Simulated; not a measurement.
A set of 12 reactions (isomerisation), with CCSD(T)/CBS values in kJ/mol:

| reaction | ΔE |
| --- | --- |
| `CCCCOC(C)(C)C` → `CCC(C)OC(C)(C)C` | -10.1 |
| `C1=COCCC1` → `C=C1OC1(C)C` | 102.6 |
| `CC(C)COC(C)(C)C` → `CCCCCCCCO` | 4.7 |
| `CC1=NC1C` → `CCCC#N` | -153.0 |
| `B1[CH2][InH][O]1` → `[InH2][CH]1BO1` | 235.4 |
| `N#CC1C=CCCC1` → `Cc1ccc(N)cc1` | -75.9 |
| `CC(C)(C)C(C)(C)C` → `CCC(CC)C(C)C` | 9.9 |
| `C=C[O][GaH2]` → `C=[C](O)[GaH2]` | 75.0 |
| `NC1(O)C=C1` → `CC(N)=C=O` | -122.8 |
| `CC(C)COC(C)(C)C` → `CCC(C)OC(C)(C)C` | -3.6 |
| `N#CC1C=CCCC1` → `CNc1ccccc1` | -40.5 |
| `C=NBC` → `CN1BC1` | 108.7 |

Isolated molecules relaxed with PBE0-D4/def2-TZVP; ΔE leaves out vibrations. CCSD(T)/CBS is the MP2 limit (def2-TZVPP, def2-QZVPP) plus CCSD(T) − MP2 in def2-TZVPP, frozen cores. Functionals use def2-TZVPP. B3LYP here is the variant with VWN-RPA as its local correlation; programs differ in this. Elements past krypton have def2 core potentials. For Ga, In outer-core shells are correlated without core-valence functions, which leaves a few kJ/mol of doubt a bond. Scalar relativity is left out up to krypton. Each species was taken in one conformer, which may not be the lowest.

Problem. Give the mean, mean absolute and largest difference (level minus CCSD(T)/CBS, kJ/mol) for: r2SCAN-D4, PBE0-D4, ωB97X-V, B2PLYP, PBE, r2SCAN, PBE0, B3LYP, HF/def2-TZVPP, CCSD/def2-TZVPP, HF/def2-QZVPP, SCS-MP2/def2-QZVPP, MP2/CBS(def2), CCSD/CBS(def2). (An estimate is asked.)

Solution. The calculation gave: 
```json
{"level": "r2SCAN-D4", "mean": "-7.8", "mean absolute": "13.2", "largest": "-40.7"}
{"level": "PBE0-D4", "mean": "-7.5", "mean absolute": "11.8", "largest": "-35.6"}
{"level": "ωB97X-V", "mean": "-2.3", "mean absolute": "5.7", "largest": "-20.4"}
{"level": "B2PLYP", "mean": "-5.4", "mean absolute": "9.2", "largest": "-22.4"}
{"level": "PBE", "mean": "-10.6", "mean absolute": "17.1", "largest": "-41.9"}
{"level": "r2SCAN", "mean": "-7.9", "mean absolute": "13.5", "largest": "-40.8"}
{"level": "PBE0", "mean": "-8.1", "mean absolute": "13.7", "largest": "-35.9"}
{"level": "B3LYP", "mean": "-9.3", "mean absolute": "15.4", "largest": "-34.7"}
{"level": "HF/def2-TZVPP", "mean": "-1.5", "mean absolute": "15.3", "largest": "-25.8"}
{"level": "CCSD/def2-TZVPP", "mean": "2.0", "mean absolute": "6.5", "largest": "18.8"}
{"level": "HF/def2-QZVPP", "mean": "-1.5", "mean absolute": "14.9", "largest": "-24.7"}
{"level": "SCS-MP2/def2-QZVPP", "mean": "0.8", "mean absolute": "4.3", "largest": "10.8"}
{"level": "MP2/CBS(def2)", "mean": "-2.3", "mean absolute": "6.0", "largest": "-19.1"}
{"level": "CCSD/CBS(def2)", "mean": "1.0", "mean absolute": "3.5", "largest": "8.8"}
```

The largest T1 diagnostic in the set is 0.016, for `B1[CH2][InH][O]1` (customary mark 0.02).

CCSD(T)/CBS is a level of theory with its own doubt, and the functionals carry their triple-zeta basis error, so these figures describe this set and don't rank the functionals.

Wall times of runs on species here (8 to 27 atoms): PBE0-D4/def2-TZVPP single point (21 runs), 1.4 to 12 s each on 2 to 6 threads, plus one NVIDIA H100 GPU for 9 of the runs; r2SCAN-D4/def2-TZVPP single point (21 runs), 2.3 to 12 s each on 2 to 6 threads, plus one NVIDIA H100 GPU for 9 of the runs; CCSD(T)/def2-QZVPP single point, 12 s on one NVIDIA H100 GPU, with 2 threads; MP2/def2-QZVPP single point (20 runs), 4.9 to 46 s each on 2 to 6 threads, plus one NVIDIA H100 GPU for 9 of the runs; CCSD(T)/def2-TZVPP single point (21 runs), 4.7 s to 21 min each on 2 to 6 threads, plus one NVIDIA H100 GPU for 10 of the runs; PBE0-D4/def2-TZVP vibrational analysis (10 runs), 61 s to 3.4 min each on 2 to 4 threads. They ran on various AMD EPYC, Arm Neoverse and Intel Xeon processors (where recorded). Some hosts and some GPUs were shared with other jobs. The program was a development build.
